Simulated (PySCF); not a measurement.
Method: B3LYP-D3(BJ)/def2-TZVP // B3LYP-D3(BJ)/def2-SVP (PySCF 2.14.0). Gas-phase values, no solvent. One relaxed conformer stands for a flexible species; it need not be the lowest. B3LYP has the VWN-RPA correlation part, as in Gaussian. Delta-SCF ions had no search for a lower state. Excitations are Tamm–Dancoff values on a coarser integration grid. The basis has no diffuse functions, so Rydberg states are missing or too high.

Reference species (SMILES): `BC1(B)CCCCC1` (neutral, multiplicity 1).

```
Quantity                                  Result
--------------------------------------  --------
T1 excitation (TDA)                      3.46 eV
HOMO                                    -7.78 eV
vertical ionisation energy (Delta-SCF)   9.70 eV
S1–T1 gap (TDA)                          0.68 eV
```

Changed species: `B[C@@H]1CCC[C@H](B)C1`.

Give the shifts of the T1 excitation (TDA), HOMO, vertical ionisation energy (Delta-SCF) and S1–T1 gap (TDA).

the T1 excitation (TDA) goes up by 1.15 eV, to 4.61 eV; the HOMO goes up by 0.07 eV, to -7.71 eV; the vertical ionisation energy (Delta-SCF) falls by 0.12 eV, to 9.58 eV; the S1–T1 gap (TDA) decreases by 0.29 eV, to 0.39 eV.
